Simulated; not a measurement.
Input (PBE-QIDH/def2-TZVPD):

Input:
```yaml
crystal:
  periodic: [false, false, false]
  atoms:
    - {symbol: Mn, position_ang: [-0.00000000, -0.00000000, -1.78229477]}
    - {symbol: I, position_ang: [0.00000000, 0.00000000, 0.84070508]}
basis:
  gaussian:
    orbitals: def2-TZVPD
hamiltonian:
  xc: {name: PBE-QIDH}
magnetization: {spin_polarized: true, initial_magnetization: 6}
correlation: {electrons: outside_noble_gas}
```

End of the output:

```
integrals: 0.09 GiB planned
967 factors; integrals over basis functions are off by at most 3.1e-4 eV
mean field: 0.68 GiB planned
mean field evaluation 1: about -39398.1720 eV, gradient 1.8e1 eV
mean field evaluation 2: about -39398.2770 eV, gradient 1.8e1 eV
mean field evaluation 4: about -39400.6726 eV, gradient 3.0e0 eV
mean field evaluation 8: about -39400.8669 eV, gradient 2.8e-1 eV
mean field evaluation 16: about -39400.8683 eV, gradient 6.8e-4 eV
mean field -39400.86831815 eV, -1447.9552038242 hartree, gradient 6.5e-6 eV, S^2 12.004711; 0 other end points of the search recorded, 0 dependent functions left out
18 core orbitals not correlated
reference -39400.86833202 eV, -1447.9552043340 hartree; 10, 4 occupied and 79, 85 virtual orbitals, 967 factors
second order -6.98008107 eV of doubles, -0.00000000 eV of singles
Total energy: -39403.19502571 eV, -1448.0407087501 hartree
```

The spin state was set by rule; other spins were not relaxed.
